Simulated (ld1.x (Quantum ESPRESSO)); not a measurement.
**Plane-wave convergence, ultrasoft potential for Ni**

- Element: nickel
- Generator: ld1.x (Quantum ESPRESSO) 7.5
- Type: ultrasoft
- Functional: LDA (PZ)
- Relativity: scalar-relativistic
- Frozen core: [Ar]
- Valence charge: 10
- Reference configuration: 3d8 4s2 4p0
- Partial waves: 4s (bound): rcut 2.00, rcutus 2.15 bohr; 4s channel at 1 Ry: rcut 2.00, rcutus 2.15 bohr; 4p (bound, empty): rcut 2.50, rcutus 3.25 bohr; 4p channel at 0.65 Ry: rcut 2.50, rcutus 3.25 bohr; 3d (bound): rcut 1.00, rcutus 1.40 bohr; 3d channel at 2.15 Ry: rcut 1.00, rcutus 1.40 bohr
- Local potential: all-electron potential smoothed inside 1.25 bohr (lloc = -1)
- Core correction: Bessel-smoothed model core inside 1.05 bohr
- Augmentation charge: PSQ, radius 0.70 bohr

The pseudo-atom Hamiltonian at the reference potential is diagonalised in spherical Bessel functions j_l(qr) that vanish at 20 bohr, with q² up to the cutoff. All-electron valence levels (Ry): 4s -0.4311, 4p -0.0986, 3d -0.6716.

**Question.** How do the lowest levels (Ry) of each channel move with the cutoff, and are there ghosts?

**Answer.**

```tsv
cutoff (Ry)	s #1	s #2	s #3	p #1	d #1	d #2	f #1	f #2	Σ f·Δε (mRy)
8	-0.4309	0.0075	0.1024	-0.0986	0.0628	0.1353	0.1143	0.2429	5875.9
18	-0.4311	0.0075	0.1023	-0.0986	-0.3085	0.0673	0.1143	0.2429	2905.0
30	-2.0232	-0.4311	0.0075	-0.0986	-0.5979	0.0664	0.1143	0.2429	589.9
50	-2.7016	-0.4312	0.0075	-0.0986	-0.6700	0.0661	0.1143	0.2429	13.2
70	-2.7513	-0.4312	0.0075	-0.0986	-0.6710	0.0661	0.1143	0.2429	4.8
110	-2.7556	-0.4312	0.0075	-0.0986	-0.6716	0.0661	0.1143	0.2429	0.6
400	-2.7557	-0.4312	0.0075	-0.0986	-0.6716	0.0661	0.1143	0.2429	0.0
```

Result: ghost state, extra bound levels that the all-electron valence spectrum of the same l lacks: s at -37.5 eV (a true bound ghost makes a file unfit for plane-wave use); 10 mRy is reached at 55 Ry and 1 mRy at 90 Ry.

Test run stopped at test 3 of 9 (negative rho).

Timing: the run behind this took 1.9 s on one thread (processor not recorded).
